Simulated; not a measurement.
Geometry (Å), basis def2-TZVP:
```xyz
3

Li    -0.99495    -0.78589    -0.80950
O      0.17818     0.15017     0.16877
H      0.81666     0.65981     0.70117
```

Output of a run of the program:

```
WARN dft: RAYON_NUM_THREADS=1 ignored (pool sized by the plan → 1); use --threads N
Functional definition: B3LYP
integrals: 0.01 GiB planned
324 factors; their error is unknown
mean field: 0.11 GiB planned
mean field evaluation 1: about -2250.3304 eV, gradient 5.9e1 eV
mean field evaluation 2: about -2239.2079 eV, gradient 7.6e1 eV
mean field evaluation 4: about -2261.0836 eV, gradient 1.7e-1 eV
mean field evaluation 8: about -2261.0845 eV, gradient 1.5e-1 eV
mean field evaluation 16: about -2261.0846 eV, gradient 7.8e-6 eV
mean field evaluation 32: about -2261.0846 eV, gradient 9.0e-3 eV
mean field -2261.08459666 eV, -83.0933263092 hartree, gradient 2.8e-6 eV, S^2 0.752456; 1 other end points of the search recorded, 0 dependent functions left out
the calculation of the forces begins
reference -2261.08475236 eV, -83.0933320311 hartree; 6, 5 occupied and 45, 46 virtual orbitals, 324 factors
relax step   1: F+E_penalty+E_count = -2261.11561099 eV  Δ(F+E_penalty+E_count) = +0.000e0 eV  max|allowed force component| = 2.856e-1 eV/Å  Δτ_max = 0.0000 Å  (201 SCF iters, accepted)
these checks for a lower state are left out or cut short: starts, cluster_reference, orbital_swaps, neighbouring_geometries, increment
integrals: 0.01 GiB planned
324 factors; their error is unknown
mean field: 0.11 GiB planned
mean field evaluation 64: about -2261.0937 eV, gradient 3.3e-5 eV
mean field -2261.09372149 eV, -83.0936616404 hartree, gradient 2.0e-6 eV, S^2 0.752473; 0 other end points of the search recorded, 0 dependent functions left out
the calculation of the forces begins
reference -2261.09387806 eV, -83.0936673941 hartree; 6, 5 occupied and 45, 46 virtual orbitals, 324 factors
relax step   2: F+E_penalty+E_count = -2261.12463389 eV  Δ(F+E_penalty+E_count) = -9.023e-3 eV  max|allowed force component| = 1.849e-1 eV/Å  Δτ_max = 0.0172 Å  (141 SCF iters, accepted)
these checks for a lower state are left out or cut short: starts, cluster_reference, orbital_swaps, neighbouring_geometries, increment
integrals: 0.01 GiB planned
324 factors; their error is unknown
mean field: 0.11 GiB planned
mean field evaluation 96: about -2261.1012 eV, gradient 8.7e-8 eV
mean field -2261.10123563 eV, -83.0939377801 hartree, gradient 2.0e-6 eV, S^2 0.752494; 0 other end points of the search recorded, 0 dependent functions left out
the calculation of the forces begins
reference -2261.10139361 eV, -83.0939435854 hartree; 6, 5 occupied and 45, 46 virtual orbitals, 324 factors
relax step   3: F+E_penalty+E_count = -2261.13195518 eV  Δ(F+E_penalty+E_count) = -7.321e-3 eV  max|allowed force component| = 3.468e-2 eV/Å  Δτ_max = 0.0318 Å  (145 SCF iters, accepted)
these checks for a lower state are left out or cut short: starts, cluster_reference, orbital_swaps, neighbouring_geometries, increment
integrals: 0.01 GiB planned
324 factors; their error is unknown
mean field: 0.11 GiB planned
mean field evaluation 128: about -2261.1014 eV, gradient 9.0e-3 eV
mean field -2261.10136232 eV, -83.0939424357 hartree, gradient 2.0e-6 eV, S^2 0.752492; 0 other end points of the search recorded, 0 dependent functions left out
the calculation of the forces begins
reference -2261.10152044 eV, -83.0939482465 hartree; 6, 5 occupied and 45, 46 virtual orbitals, 324 factors
relax step   4: F+E_penalty+E_count = -2261.13204859 eV  Δ(F+E_penalty+E_count) = -9.341e-5 eV  max|allowed force component| = 5.655e-2 eV/Å  Δτ_max = 0.0060 Å  (149 SCF iters, accepted)
these checks for a lower state are left out or cut short: starts, cluster_reference, orbital_swaps, neighbouring_geometries, increment
integrals: 0.01 GiB planned
324 factors; their error is unknown
mean field: 0.11 GiB planned
mean field evaluation 160: about -2261.1014 eV, gradient 2.8e-6 eV
mean field -2261.10143533 eV, -83.0939451189 hartree, gradient 2.8e-6 eV, S^2 0.752496; 0 other end points of the search recorded, 0 dependent functions left out
the calculation of the forces begins
reference -2261.10159352 eV, -83.0939509321 hartree; 6, 5 occupied and 45, 46 virtual orbitals, 324 factors
relax step   5: F+E_penalty+E_count = -2261.13212101 eV  Δ(F+E_penalty+E_count) = -7.242e-5 eV  max|allowed force component| = 9.610e-4 eV/Å  Δτ_max = 0.0010 Å  (139 SCF iters, accepted)
these checks for a lower state are left out or cut short: starts, cluster_reference, orbital_swaps, neighbouring_geometries, increment
integrals: 0.01 GiB planned
324 factors; their error is unknown
mean field: 0.11 GiB planned
mean field -2261.10160353 eV, -83.0939513001 hartree, gradient 1.7e-10 eV, S^2 0.752500; 0 other end points of the search recorded, 0 dependent functions left out
the calculation of the forces begins
reference -2261.10176190 eV, -83.0939571199 hartree; 6, 5 occupied and 45, 46 virtual orbitals, 324 factors
relax step   6: F+E_penalty+E_count = -2261.13228957 eV  Δ(F+E_penalty+E_count) = -1.686e-4 eV  max|allowed force component| = 4.455e-2 eV/Å  Δτ_max = 0.0321 Å  (91 SCF iters, accepted)
these checks for a lower state are left out or cut short: starts, cluster_reference, orbital_swaps, neighbouring_geometries, increment
integrals: 0.01 GiB planned
324 factors; their error is unknown
mean field: 0.11 GiB planned
mean field -2261.10165808 eV, -83.0939533046 hartree, gradient 3.4e-6 eV, S^2 0.752496; 0 other end points of the search recorded, 0 dependent functions left out
the calculation of the forces begins
reference -2261.10181636 eV, -83.0939591213 hartree; 6, 5 occupied and 45, 46 virtual orbitals, 324 factors
relax step   7: F+E_penalty+E_count = -2261.13234980 eV  Δ(F+E_penalty+E_count) = -6.023e-5 eV  max|allowed force component| = 7.131e-3 eV/Å  Δτ_max = 0.0012 Å  (36 SCF iters, accepted)
these checks for a lower state are left out or cut short: starts, cluster_reference, orbital_swaps, neighbouring_geometries, increment
integrals: 0.01 GiB planned
324 factors; their error is unknown
mean field: 0.11 GiB planned
mean field evaluation 192: about -2261.0989 eV, gradient 7.4e-1 eV
mean field -2261.10175208 eV, -83.0939567592 hartree, gradient 2.1e-6 eV, S^2 0.752488; 0 other end points of the search recorded, 0 dependent functions left out
the calculation of the forces begins
reference -2261.10191029 eV, -83.0939625731 hartree; 6, 5 occupied and 45, 46 virtual orbitals, 324 factors
relax step   8: F+E_penalty+E_count = -2261.13246562 eV  Δ(F+E_penalty+E_count) = -1.158e-4 eV  max|allowed force component| = 7.862e-2 eV/Å  Δτ_max = 0.0163 Å  (41 SCF iters, accepted)
these checks for a lower state are left out or cut short: starts, cluster_reference, orbital_swaps, neighbouring_geometries, increment
integrals: 0.01 GiB planned
324 factors; their error is unknown
mean field: 0.11 GiB planned
mean field -2261.10367778 eV, -83.0940275273 hartree, gradient 2.2e-6 eV, S^2 0.752489; 0 other end points of the search recorded, 0 dependent functions left out
the calculation of the forces begins
reference -2261.10383677 eV, -83.0940333702 hartree; 6, 5 occupied and 45, 46 virtual orbitals, 324 factors
relax step   9: F+E_penalty+E_count = -2261.13446900 eV  Δ(F+E_penalty+E_count) = -2.003e-3 eV  max|allowed force component| = 5.355e-2 eV/Å  Δτ_max = 0.0720 Å  (39 SCF iters, accepted)
these checks for a lower state are left out or cut short: starts, cluster_reference, orbital_swaps, neighbouring_geometries, increment
integrals: 0.01 GiB planned
324 factors; their error is unknown
mean field: 0.11 GiB planned
mean field evaluation 224: about -2261.1048 eV, gradient 3.8e-5 eV
mean field -2261.10477508 eV, -83.0940678522 hartree, gradient 2.3e-6 eV, S^2 0.752494; 0 other end points of the search recorded, 0 dependent functions left out
the calculation of the forces begins
reference -2261.10493528 eV, -83.0940737396 hartree; 6, 5 occupied and 45, 46 virtual orbitals, 324 factors
relax step  10: F+E_penalty+E_count = -2261.13563717 eV  Δ(F+E_penalty+E_count) = -1.168e-3 eV  max|allowed force component| = 3.933e-3 eV/Å  Δτ_max = 0.0541 Å  (39 SCF iters, accepted)
these checks for a lower state are left out or cut short: starts, cluster_reference, orbital_swaps, neighbouring_geometries, increment
integrals: 0.01 GiB planned
324 factors; their error is unknown
mean field: 0.11 GiB planned
mean field -2261.10478958 eV, -83.0940683850 hartree, gradient 2.3e-6 eV, S^2 0.752494; 0 other end points of the search recorded, 0 dependent functions left out
the calculation of the forces begins
reference -2261.10494993 eV, -83.0940742778 hartree; 6, 5 occupied and 45, 46 virtual orbitals, 324 factors
relax step  11: F+E_penalty+E_count = -2261.13566303 eV  Δ(F+E_penalty+E_count) = -2.587e-5 eV  max|allowed force component| = 3.817e-4 eV/Å  Δτ_max = 0.0068 Å  (41 SCF iters, accepted)
integrals: 0.01 GiB planned
324 factors; their error is unknown
mean field: 0.11 GiB planned
mean field evaluation 256: about -2261.1048 eV, gradient 3.4e-6 eV
mean field -2261.10478958 eV, -83.0940683850 hartree, gradient 2.3e-6 eV, S^2 0.752494; 2 other end points of the search recorded, 0 dependent functions left out
the calculation of the forces begins
reference -2261.10494993 eV, -83.0940742778 hartree; 6, 5 occupied and 45, 46 virtual orbitals, 324 factors
Total energy: -2261.13582338 eV, -83.0952088565 hartree
Atom 0 at    -1.042141    -0.752330    -0.854374 Å, force     0.000024     0.000262     0.000001 eV/Å
Atom 1 at     0.269456     0.016833     0.260871 Å, force     0.000358    -0.000347     0.000347 eV/Å
Atom 2 at     0.772584     0.759590     0.653952 Å, force    -0.000382     0.000084    -0.000348 eV/Å
Dipole moment:    -0.690558    -0.249487    -0.599238 e Å
```

Task: Write an input that produces this run.

Result: This is not unique; one that fits is 
Input:
```yaml
crystal:
  periodic: [false, false, false]
  atoms:
    - {symbol: Li, position_ang: [-0.99494668, -0.78588542, -0.80949540]}
    - {symbol: O, position_ang: [0.17818477, 0.15016773, 0.16876961]}
    - {symbol: H, position_ang: [0.81666144, 0.65981068, 0.70117498]}
basis:
  gaussian:
    orbitals: def2-TZVP
hamiltonian:
  xc: b3lyp
  dispersion: d3bj
total_charge: 1
magnetization: {spin_polarized: true, initial_magnetization: 1}
relax: {f_tol: 0.002, max_steps: 150}
```
